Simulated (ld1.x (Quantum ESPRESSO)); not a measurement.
**Al (Z = 13): ultrasoft pseudisation with LDA (PZ), non-relativistic reference atom.**

The input file (ld1.x (Quantum ESPRESSO) 7.5):

```
&input
   title='Al', zed=13., rel=0, dft='PZ', iswitch=3,
   config='[Ne] 3s1 3p2 3d-2',
   nld=3, rlderiv=1.30, eminld=-10.0, emaxld=5.0, deld=0.04
 /
 &inputp
   pseudotype=3, tm=.true., lloc=-1, rcloc=1.05,
   nlcc=.false.,
   which_augfun='PSQ', rmatch_augfun_nc=.true.,
   file_pseudopw='Al.UPF', file_wfcaegen='ae.wfc', file_wfcncgen='nc.wfc', file_beta='beta', file_chi='chi', file_wfcusgen='us.wfc'
 /
6
2S  1  0   2.00   0.00  0.90  1.00  0.0
3S  2  0   1.00   0.00  0.90  1.00  0.0
2P  2  1   6.00   0.00  0.90  1.10  0.0
3P  3  1   2.00   0.00  0.90  1.10  0.0
3D  3  2  -2.00   0.45  0.95  1.20  0.0
3D  3  2  -2.00   1.30  0.95  1.20  0.0
 &test
   configts(1)='2s2 2p6 3s1 3p2'
 /
```

Command:

```bash
ld1.x < Al.in > Al.out
```

Resulting log (shortened: banner, matrices, multipoles, cross overlaps and the repeated all-electron block are left out):

```
Program LD1 v.7.5
     --------------------------- All-electron run ----------------------------

     Al

     atomic number is 13.00
     dft =PZ   lsd =0 sic =0 latt =0  beta=0.20 tr2=1.0E-14
     Exchange-correlation= PZ
                           (   1   1   0   0   0   0   0)
     mesh =1135 r(mesh) = 100.48924 a.u. xmin = -7.00 dx = 0.01250
     1 Ry =  13.60569312 eV

     n l     nl                  e(Ry)          e(Ha)          e(eV)
     1 0     1S 1( 2.00)      -110.4447       -55.2223     -1502.6767
     2 0     2S 1( 2.00)        -7.9979        -3.9990      -108.8174
     2 1     2P 1( 6.00)        -5.2553        -2.6277       -71.5024
     3 0     3S 1( 1.00)        -0.6348        -0.3174        -8.6369
     3 1     3P 1( 2.00)        -0.2509        -0.1255        -3.4140

     final scf error:  2.3E-15 reached in  17 iterations

     Etot =    -482.241535 Ry,    -241.120767 Ha,   -6561.230331 eV

     Ekin =     480.957757 Ry,     240.478878 Ha,    6543.763644 eV
     Encl =   -1152.273115 Ry,    -576.136558 Ha,  -15677.474402 eV
     Eh   =     223.852765 Ry,     111.926382 Ha,    3045.672023 eV
     Exc  =     -34.778941 Ry,     -17.389470 Ha,    -473.191597 eV

     normalization and overlap integrals

     s(1S/1S) =  1.000000  <r> =   0.1210  <r2> =    0.0197  r(max) =   0.0789
     s(2S/2S) =  1.000000  <r> =   0.6306  <r2> =    0.4770  r(max) =   0.5016
     s(2P/2P) =  1.000000  <r> =   0.6044  <r2> =    0.4648  r(max) =   0.4264
     s(3S/3S) =  1.000000  <r> =   2.4856  <r2> =    7.2152  r(max) =   2.0341
     s(3P/3P) =  1.000000  <r> =   3.2774  <r2> =   12.8662  r(max) =   2.5473

     ------------------------ End of All-electron run ------------------------

     --------------------- Generating US pseudopotential ---------------------

      Generating local potential from pseudized AE potential:
      Matching radius rcloc =   1.0500

      Local pseudo, rcloc= 1.062 Estimated cut-off energy=    21.20 Ry
      Wfc-us  2S rcutus= 1.010  Estimated cut-off energy=    50.94 Ry
      Wfc-us  3S rcutus= 1.010  Estimated cut-off energy=   104.47 Ry
      Wfc-us  2P rcutus= 1.089  Estimated cut-off energy=    69.67 Ry
      Wfc-us  3P rcutus= 1.089  Estimated cut-off energy=   134.17 Ry
      Wfc-us  3D rcutus= 1.203  Estimated cut-off energy=    72.09 Ry
      Wfc-us  3D rcutus= 1.203  Estimated cut-off energy=    73.06 Ry

     Q pseudized with Bessel functions
     Expected ecutrho=     510.9946 due to l1=  1   l2=  2

     ------------------- End of pseudopotential generation -------------------

     Computing logarithmic derivative in   1.30515
     Computing logarithmic derivative in   1.30515
     Computing the partial wave expansion
     R is outside the sphere for l=    0 j= 0.00
     R is outside the sphere for l=    0 j= 0.00
     R is outside the sphere for l=    1 j= 0.00
     R is outside the sphere for l=    1 j= 0.00
     R is outside the sphere for l=    2 j= 0.00
     R is outside the sphere for l=    2 j= 0.00

     ---------------------- Testing the pseudopotential ----------------------

     Al

     atomic number is 13.00   valence charge is 11.00
     dft =PZ   lsd =0 sic =0 latt =0  beta=0.20 tr2=1.0E-14
     mesh =1135 r(mesh) = 100.48924 xmin = -7.00 dx = 0.01250

     n l     nl             e AE (Ry)        e PS (Ry)    De AE-PS (Ry)
     1 0     2S   1( 2.00)       -7.99793       -7.99793        0.00000
     2 1     2P   1( 6.00)       -5.25533       -5.25533        0.00000
     2 0     3S   1( 1.00)       -0.63480       -0.63480        0.00000
     3 1     3P   1( 2.00)       -0.25092       -0.25092        0.00000

     eps = 4.2E-15  iter =  1

     Etot =    -482.241535 Ry,    -241.120767 Ha,   -6561.230331 eV
     Etotps =  -161.359275 Ry,     -80.679638 Ha,   -2195.404782 eV

     Ekin =      48.049351 Ry,      24.024675 Ha,     653.744722 eV
     Encl =    -309.661375 Ry,    -154.830688 Ha,   -4213.157640 eV
     Ehrt =     118.685574 Ry,      59.342787 Ha,    1614.799492 eV
     Ecxc =     -18.912462 Ry,      -9.456231 Ha,    -257.317152 eV
     Epseu=       0.479637 Ry,       0.239819 Ha,       6.525796 eV

     ---------------------- End of pseudopotential test ----------------------
```

Generation and configuration tests took about 9.8 s on one core of a shared server CPU.
